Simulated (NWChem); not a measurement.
Molecule: AlH$_{3}$SF$_{2}$; SMILES of its parts S.[F][AlH][F]

```xyz
7

Al     0.0545     0.7765    -0.4979
H     -0.1625     0.9609    -2.0440
F      1.5777     1.0028     0.1630
F     -1.2161     1.0479     0.5605
S      0.0796    -1.7397    -0.0394
H      1.1853    -1.5677     0.7216
H     -0.7629    -1.5376     1.0002
```
Atoms are numbered in this order, from 1.

Level: PBE0/def2-SVP (NWChem), optimised geometry, unscaled harmonic frequencies. 

Q: List the harmonic frequencies with IR intensities, and the thermochemistry.

A: 
| frequency (cm⁻¹) | IR intensity (km/mol) |
|---|---|
| 93 | 4.9 |
| 128 | 18.7 |
| 155 | 20.8 |
| 247 | 29.2 |
| 255 | 72.7 |
| 424 | 0.9 |
| 442 | 8.8 |
| 584 | 338.1 |
| 670 | 89.7 |
| 766 | 69.4 |
| 907 | 158.4 |
| 1182 | 0.1 |
| 2006 | 155.8 |
| 2702 | 18.3 |
| 2724 | 20.1 |

```
Property                                                                            Value
-----------------------------------------------------------------------  ----------------
zero-point energy                                                           19.0 kcal/mol
thermal correction to the enthalpy at 298.15 K (with zero-point energy)     23.9 kcal/mol
heat capacity Cv                                                         21.4 cal/(mol K)
entropy at 298.15 K and 1 atm (symmetry number 1)                        81.9 cal/(mol K)
dipole moment                                                                      3.67 D
```

Rigid rotor and harmonic oscillator; modes under 100 cm⁻¹ make the entropy uncertain.
